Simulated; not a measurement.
CH₄AlFOS, SMILES `[OH][Al]([SH])[CH2]F`. Total charge 0; spin multiplicity 1.

```xyz
9

O     1.090   -1.378    0.761
Al    0.348    0.001    0.136
S     1.338    1.952    0.043
C    -1.496   -0.088   -0.560
F    -2.039   -1.366   -0.448
H     1.973   -1.435    1.119
H     2.479    1.502    0.594
H    -2.156    0.608   -0.027
H    -1.537    0.205   -1.617
```

**Question.** What are the harmonic wavenumbers in cm⁻¹ at PBE0-D4/def2-TZVP (finite differences of forces, unscaled)? (Estimate.)

**Answer.** Computed: 20, 97, 169, 187, 207, 272, 317, 462, 582, 597, 651, 653, 896, 1058, 1246, 1284, 1456, 2712, 3019, 3064, 3979.

**Question.** Is this a minimum?

**Answer.** Yes, all 21 modes are real.

**Question.** Give the ideal-gas thermochemistry at 298.15 K and 1 bar (rigid rotor, harmonic oscillator; point group Cs, symmetry number 1).

**Answer.** Zero-point energy 137.1 kJ/mol; H(298) − E = 160.7 kJ/mol; entropy 378.6 J/(mol·K), of which translation 167.5, rotation 116.7, vibration 94.5; G(298) − E = 47.8 kJ/mol. Modes under 100 cm⁻¹ are hindered rotations or soft bends, so the harmonic entropy is rough.

**Question.** And at 400, 500, 600, 800 and 1000 K?

**Answer.** 
```
T (K)  H − E (kJ/mol)  S (J/mol/K)  G − E (kJ/mol)
  400           173.2        414.5             7.4
  500           186.7        444.6           -35.6
  600           201.2        471.0           -81.4
  800           232.3        515.7          -180.2
 1000           265.5        552.7          -287.2
```

Wall-clock times of runs on this molecule (9 atoms): PBE0-D4/def2-TZVP relaxation, 39 s; PBE0-D4/def2-TZVP vibrational analysis, 92 s. They ran on 4 threads of Intel Xeon at 2.6 GHz. The hosts were shared, and the program was a development build.
